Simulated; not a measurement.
Np IV, 90 electrons, occupied as [Rn] 5f4 (the NIST ground configuration).

Method: Dirac Kohn-Sham, Wu-Cohen GGA, spin-unpolarised, spherical densities, finite nucleus; open shells are shared between the two j in proportion to 2j + 1; Fermi nuclear charge, rms radius 5.7436 fm; computed with a radial shooting solver on a logarithmic mesh with Libxc functionals.

Energy parts (Ry):
part                        energy
total                  -57713.8922
kinetic                 70983.4546
electron-nucleus      -149065.7205
Hartree                 21339.9350
exchange-correlation     -971.5614

Orbitals (lengths in bohr, moments of r in powers of bohr; <r^-3> diverges for s and p1/2):
orbital     occ.  eigenvalue (Ry)      <r>  <r^-3>      <r^2>   <1/r>
1s1/2          2        -8727.914  0.01344       -  0.0002543   124.8
2s1/2          2        -1638.311  0.05562       -   0.003738   31.64
2p1/2          2        -1582.355  0.04494       -   0.002565   31.64
2p3/2          4        -1285.505  0.05531   36760   0.003729   23.08
3s1/2          2        -416.3538   0.1449       -    0.02418   11.50
3p1/2          2        -390.4643   0.1359       -    0.02167   11.42
3p3/2          4        -321.8789   0.1546    9159    0.02778   9.158
3d3/2          4        -280.3003   0.1332    1632    0.02081   9.062
3d5/2          6        -266.4622   0.1387    1248    0.02244   8.610
4s1/2          2        -108.0686   0.3146       -     0.1119   4.934
4p1/2          2        -96.28147   0.3126       -     0.1114   4.828
4p3/2          4        -78.30031   0.3494    2430     0.1386   4.049
4d3/2          4        -59.37852   0.3456   407.0     0.1377   3.870
4d5/2          6        -56.08130   0.3566   302.8     0.1463   3.711
4f5/2          6        -31.20042   0.3448   75.21     0.1392   3.449
4f7/2          8        -30.33311   0.3502   70.29     0.1434   3.389
5s1/2          2        -25.48833   0.6537       -     0.4778   2.198
5p1/2          2        -20.85816   0.6789       -     0.5176   2.087
5p3/2          4        -16.53925   0.7581   581.3     0.6451   1.797
5d3/2          4         -9.72187   0.8466   80.79     0.8141   1.575
5d5/2          6         -9.07927   0.8746   59.21     0.8689   1.515
5f5/2    1.71429         -2.01818    1.334   6.766      2.155  0.9929
5f7/2    2.28571         -1.94437    1.368   6.162      2.267  0.9685
6s1/2          2         -5.33346    1.435       -      2.297  0.9296
6p1/2          2         -3.97495    1.592       -      2.839  0.8280
6p3/2          4         -3.24744    1.808   94.77      3.658  0.7124

The highest occupied level is 5f7/2 at -26.454 eV. Summed over all electrons, <r^2> = 51.68 bohr^2, which gives a Langevin (diamagnetic) susceptibility term of -40.9 x 10^-6 cm^3/mol. The density falls to 0.001 e/bohr^3 at r = 3.57 bohr. The electron density at the nucleus is 6.749e+06 e/bohr^3.

Run time: the calculation behind this needed 0.17 s (wall time) on one thread (processor not recorded).
